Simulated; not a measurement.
Cost and result up the ladder for the cluster BC4 (5 atoms). Charge 0, multiplicity 2. Geometry: r2SCAN-D4/def2-SVP.

```xyz
5

B     0.0022    0.0551   -0.0624
C    -0.1323    1.8857    1.8749
C    -0.0659    1.1458    0.8484
C     0.0721   -0.9870   -1.0283
C     0.1239   -2.0996   -1.6326
```

The program on 4 threads of Intel Xeon Platinum 8259CL on a shared host. Times are rough, and most runs start from the orbitals of an earlier one. No level here is sound enough to serve as a yardstick. Binding counts from free atoms at the same level (B doublet, C triplet; other spins of the atoms weren't run), without zero-point energy or a counterpoise term.

LC-ωPBE has ω = 0.4 bohr⁻¹. Correlated methods freeze 5 core orbitals. In CCSD on the charge 0 doublet the largest single amplitude is 0.20, so its Hartree–Fock determinant may place the open shell otherwise than the density functionals do. Another isomer (doublet) lies 0.54 eV lower at PBE0-D4/def2-TZVP; other spin states weren't run for this one.

Correlated methods converge slowly with the basis.

```tsv
level	functions	wall time
PBE-D4/def2-TZVP (with forces)	155	1.9 s
LC-ωPBE/def2-TZVP	155	4.3 s
BHLYP-D4/def2-TZVP	155	4.3 s
PBE0-D4/def2-TZVP	155	4.6 s
r2SCAN-D4/def2-TZVP	155	4.7 s
CCSD(T)/def2-TZVPP	155	36 s
```

(1) Estimate what each level gives for the binding energy per atom (eV).

Answers

(1) 
```csv
level,binding energy per atom (eV),remarks
PBE-D4/def2-TZVP (with forces),5.38,–
LC-ωPBE/def2-TZVP,4.82,spin-contaminated (⟨S²⟩ 0.96)
BHLYP-D4/def2-TZVP,4.64,spin-contaminated (⟨S²⟩ 0.88)
PBE0-D4/def2-TZVP,5.04,spin-contaminated (⟨S²⟩ 0.86)
r2SCAN-D4/def2-TZVP,5.06,–
CCSD(T)/def2-TZVPP,4.66,"large T1 (0.055), spin-contaminated (⟨S²⟩ 1.15)"
```
